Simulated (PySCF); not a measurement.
PySCF was given this input:
```python
from pyscf import gto, scf, dft

mol = gto.Mole()
mol.atom = '''
    Ge   -0.070700   -0.542832    0.368945
    O     1.580661   -0.257508   -0.056337
    C     2.231368    0.990116   -0.215794
    O    -0.988557    0.544838   -0.665179
    C    -2.376670    0.797550   -0.640398
    H    -0.403131   -0.213576    1.814307
    H    -0.221598   -1.991559    0.018285
    H     3.163275    0.796931   -0.749024
    H     1.622180    1.685386   -0.795499
    H     2.460206    1.438776    0.753532
    H    -2.738517    0.976559    0.374576
    H    -2.549906    1.690311   -1.243545
    H    -2.935133   -0.036851   -1.069581
'''
mol.basis = 'def2-svpd'
mol.charge = 0
mol.spin = 0
mol.verbose = 4
mol.max_memory = 1800
mol.build()

mf = dft.RKS(mol)
mf.xc = 'pbe'
mf = mf.density_fit(auxbasis='def2-universal-jkfit')
mf.kernel()
```

Problem. What HOMO-LUMO gap does DF-PBE/def2-SVPD (PySCF) give?

Solution. 5.82 eV

Problem. Give the dipole moment at the level DF-PBE/def2-SVPD.

Solution. 1.43 D

Problem. What HOMO energy does DF-PBE/def2-SVPD give?

Solution. -6.31 eV

Problem. Give the Mulliken (on the basis functions themselves) charges in atom order at the level DF-PBE/def2-SVPD.

Solution. Ge1 1.14, O2 -1.09, C3 0.85, O4 -1.16, C5 0.92, H6 0.08, H7 0.09, H8 -0.17, H9 -0.12, H10 -0.12, H11 -0.15, H12 -0.16, H13 -0.10

Problem. Predict the total energy from DF-PBE/def2-SVPD.

Solution. -2307.4688 Eh

Problem. What is the computed number of basis functions (DF-PBE/def2-SVPD)?

Solution. 188

Problem. Roughly what does it cost on one core?

Solution. very roughly 18 core-seconds.
